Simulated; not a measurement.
Reactions of Br$_{2}$GaH$_{3}$OSi (`[SiH3][O][Ga]([Br])[Br]`).

Isolated molecules relaxed with PBE0-D4/def2-TZVP; ΔE leaves out vibrations. CCSD(T)/CBS adds triple-zeta CCSD(T) − MP2 to the extrapolated MP2 energy (def2 sets, frozen cores). DFT in def2-TZVPP. Elements past krypton have def2 core potentials. For Br, Ga, Hf, Sn outer-core shells are correlated without core-valence functions, which leaves a few kJ/mol of doubt a bond. Scalar relativity is left out up to krypton. Each species was taken in one conformer, which may not be the lowest.

```tsv
reaction	CCSD/CBS(def2) (eV)	PBE-D4 (eV)	MP2/CBS(def2) (eV)	B2PLYP (eV)
`[SiH3][O][Ga]([Br])[Br]` + `CC(F)S` → `CC(F)S[SiH3]` + `[OH][Ga]([Br])[Br]`	0.54	0.31	0.48	0.54
`[SiH3][O][Ga]([Br])[Br]` + `COB(S)Br` → `[Br][Ga]([Br])[Br]` + `COB(S)O[SiH3]`	-1.04	-1.03	-0.95	-1.05
`[SiH3][O][Ga]([Br])[Br]` + `[CH3][Hf]([OH])([OH])[OH]` → `[OH][Ga]([Br])[O][SiH3]` + `[CH3][Hf]([OH])([OH])[Br]`	0.26	0.29	0.23	0.26
`[SiH3][O][Ga]([Br])[Br]` + `C=C=C[SiH3]` → `[SiH3]C=C=C[SiH3]` + `[OH][Ga]([Br])[Br]`	0.90	0.69	0.84	0.88
`[SiH3][O][Ga]([Br])[Br]` + `[BH2][AlH][OH]` → `[BH2][AlH][O][SiH3]` + `[OH][Ga]([Br])[Br]`	-0.09	-0.11	-0.08	-0.12
`[SiH3][O][Ga]([Br])[Br]` + `N=C(F)Cl` → `[Cl][Ga]([Br])[Br]` + `N=C(F)O[SiH3]`	-0.67	-0.65	-0.60	-0.65
`[SiH3][O][Ga]([Br])[Br]` + `FC1C[SiH2]1` → `[SiH3][O][GaH][Br]` + `F[C@H]1C[Si@@H]1Br`	0.26	0.21	0.24	0.29
`[SiH3][O][Ga]([Br])[Br]` + `CC(=O)OC(C)C` → `CC(C)[O][Ga]([Br])[O][SiH3]` + `CC(=O)Br`	1.23	1.07	1.11	1.16
`[SiH3][O][Ga]([Br])[Br]` + `C=C=C(O)Cl` → `[OH][Ga]([Br])[Br]` + `C=C=C(Cl)O[SiH3]`	0.16	0.10	0.12	0.14
`[SiH3][O][Ga]([Br])[Br]` + `C[N](C)[Sn][F]` → `C[N](C)[Ga]([Br])[Br]` + `[F][Sn][O][SiH3]`	-0.26	-0.18	-0.25	-0.18
```

Task: Give the CCSD(T)/CBS values in the same order. (Best estimate.)

Result: The calculation gave: 0.50, -1.00, 0.25, 0.87, -0.09, -0.63, 0.26, 1.17, 0.15, -0.24 eV.

Largest T1 diagnostic: 0.017, for `C[N](C)[Sn][F]`.

Wall times of runs on species here (4 to 18 atoms): PBE-D4/def2-TZVPP single point (28 runs), 1.3 to 13 s each on 2 to 4 threads, plus one NVIDIA H100 GPU for 4 of the runs; PBE0-D4/def2-TZVP vibrational analysis (22 runs), 18 s to 4.3 min each on 2 to 4 threads, plus one NVIDIA H100 GPU for 5 of the runs. They ran on various AMD EPYC, Arm Neoverse and Intel Xeon processors (where recorded). Some hosts and some GPUs were shared with other jobs. The program was a development build.
